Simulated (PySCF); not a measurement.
## SMILES C[Se]C#Cc1ncncn1, C6H5N3Se

Molfile (atoms numbered from 1):
```
C6H5N3Se
     RDKit          3D

 15 15  0  0  0  0  0  0  0  0999 V2000
    4.1909   -0.2677    0.1515 C   0  0  0  0  0  0  0  0  0  0  0  0
    3.4262    1.5248    0.0904 Se  0  0  0  0  0  2  0  0  0  0  0  0
    1.6807    1.0570    0.0482 C   0  0  0  0  0  0  0  0  0  0  0  0
    0.4930    0.7748    0.0181 C   0  0  0  0  0  0  0  0  0  0  0  0
   -0.8913    0.4351   -0.0166 C   0  0  0  0  0  0  0  0  0  0  0  0
   -1.2118   -0.8672    0.0034 N   0  0  0  0  0  0  0  0  0  0  0  0
   -2.5124   -1.1169   -0.0307 C   0  0  0  0  0  0  0  0  0  0  0  0
   -3.4822   -0.2069   -0.0816 N   0  0  0  0  0  0  0  0  0  0  0  0
   -3.0470    1.0509   -0.0969 C   0  0  0  0  0  0  0  0  0  0  0  0
   -1.7804    1.4373   -0.0668 N   0  0  0  0  0  0  0  0  0  0  0  0
    3.9046   -0.8248   -0.7484 H   0  0  0  0  0  0  0  0  0  0  0  0
    5.2803   -0.1311    0.1795 H   0  0  0  0  0  0  0  0  0  0  0  0
    3.8533   -0.7854    1.0571 H   0  0  0  0  0  0  0  0  0  0  0  0
   -2.8161   -2.1711   -0.0157 H   0  0  0  0  0  0  0  0  0  0  0  0
   -3.8058    1.8420   -0.1383 H   0  0  0  0  0  0  0  0  0  0  0  0
  1  2  1  0
  2  3  1  0
  3  4  3  0
  4  5  1  0
  5  6  2  0
  6  7  1  0
  7  8  2  0
  8  9  1  0
  9 10  2  0
 10  5  1  0
  1 11  1  0
  1 12  1  0
  1 13  1  0
  7 14  1  0
  9 15  1  0
M  END
```

Computed, not measured: TDDFT CAM-B3LYP/aug-cc-pVDZ excited states, vertical, gas phase (PySCF). Geometry: PBE0-D3(BJ)/def2-SVP.

The calculation is non-relativistic, which matters for the atoms heavier than Zn.

Q: Give the one- and two-photon strengths of the lowest singlets.

A: δ for parallel linear polarisation; σ at the peak of a Lorentzian of half width 0.1 eV, single beam; Ω is circular over linear.
```
state  E (eV)      f  photon λ (nm)  δ (au)  σ (GM)     Ω                                    main
   S1    4.45  0.547            558    3430   24.88  0.71                          HOMO→LUMO 0.91
   S2    4.50  0.000            552     3.4    0.03  1.10      HOMO−1→LUMO 0.60, HOMO→LUMO+2 0.21
   S3    4.52  0.000            549    2.66    0.02  1.36      HOMO→LUMO+2 0.39, HOMO−1→LUMO 0.33
   S4    4.77  0.005            520    7.41    0.06  1.50                        HOMO−2→LUMO 0.95
   S5    4.88  0.006            508    1.29    0.01  1.50  HOMO−1→LUMO+1 0.88, HOMO−3→LUMO+1 0.10
   S6    4.92  0.000            503    0.84    0.01  1.50                      HOMO−2→LUMO+1 0.98
```

Among these, the strongest one-photon state is S1, the strongest two-photon state S1, with a dipole change of 6.3 D (relaxed, norm of the difference vector).

Cost: the PySCF run behind this (15 atoms in its input) took 2.2 min (wall time) on one thread of Arm Neoverse V1. The host was shared with other jobs.
